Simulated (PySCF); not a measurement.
# Nuclear quadrupole coupling in `COC(=O)CCCO`

Compound: C5H10O3.
Structure used (GFN2-xTB), in Å, numbered top down from 1:
```xyz
18
C5H10O3 angstrom
C      3.434    0.031   -0.197
O      2.144   -0.524    0.020
C      1.102    0.227   -0.359
O      1.217    1.309   -0.871
C     -0.203   -0.456   -0.034
C     -1.326   -0.010   -0.969
C     -2.699   -0.283   -0.352
O     -2.891    0.406    0.860
H      3.504    1.019    0.263
H      3.627    0.128   -1.267
H      4.142   -0.656    0.257
H     -0.470   -0.175    0.990
H     -0.058   -1.536   -0.055
H     -1.252   -0.526   -1.927
H     -1.217    1.062   -1.155
H     -2.802   -1.342   -0.104
H     -3.486   -0.018   -1.074
H     -2.774    1.349    0.697
```

Field gradients from the PBE0/pcSseg-1 density (PySCF, non-relativistic), principal values in atomic units, ordered |Vxx| ≤ |Vyy| ≤ |Vzz|:

| atom | Vxx | Vyy | Vzz |
| --- | --- | --- | --- |
| O2 | -0.5351 | -1.1845 | 1.7196 |
| O4 | 0.6516 | 0.9332 | -1.5848 |
| O8 | 0.0552 | 1.8783 | -1.9335 |

Problem. Find the asymmetry η = (Vxx − Vyy)/Vzz and the couplings χ = eQV/h (234.96 MHz × Q in barn × V in au), with Q(17O) = −0.0256 b.

Solution. 
```tsv
atom	environment	nucleus	η	χzz (MHz)	χxx (MHz)	χyy (MHz)
O2	ester single-bonded oxygen	17O	0.38	-10.34	3.22	7.12
O4	ester carbonyl oxygen	17O	0.18	9.53	-3.92	-5.61
O8	alcohol oxygen	17O	0.94	11.63	-0.33	-11.30
```

At O8 η is above 0.9: Vyy and Vzz are nearly equal in size and opposite in sign, so a small change could swap them and flip the sign of χzz. 

Problem. What is Vzz at O4 in SI units (1 au = 9.71736 × 10²¹ V/m²)?

Solution. -1.5848 au = -15.400 × 10²¹ V/m².

Problem. And the gradient at the other heavy atoms, for which no coupling is worked out here?

Solution. 
```tsv
atom	environment	Vzz (au)	η
C1	methoxy carbon	0.470	0.03
C3	ester carbonyl carbon	-0.415	1.00
C5	sp3 carbon next to a carbonyl	0.095	0.58
C6	chain CH2 carbon	0.074	0.72
C7	carbinol carbon (C–OH)	0.352	0.21
```

Problem. What couplings would deuterons (Q(2H) = 0.00286 b) have in place of the hydrogens, at this geometry?

Solution. 
```tsv
atom	bonded to	bond length (Å)	Vzz (au)	η	χzz (kHz)
H9	C1	1.092	0.2959	0.10	199
H10	C1	1.092	0.2969	0.10	200
H11	C1	1.087	0.3075	0.07	207
H12	C5	1.095	0.2937	0.02	197
H13	C5	1.090	0.3057	0.03	205
H14	C6	1.090	0.3071	0.03	206
H15	C6	1.093	0.2955	0.01	199
H16	C7	1.093	0.2950	0.05	198
H17	C7	1.100	0.2852	0.06	192
H18	O8	0.964	0.4638	0.14	312
```

Isolated species at its GFN2-xTB geometry (one conformer only). GFN2-xTB bond lengths can be off by several hundredths of an ångström, more for odd bonds, and the gradients follow them. The small basis limits the accuracy of the gradients.

Run time: the PBE0/pcSseg-1 NMR shielding run behind this (18 atoms in its input) took 25 s of wall time on one thread of Arm Neoverse V1, with a peak memory of 0.83 GiB. The host was shared with other jobs.
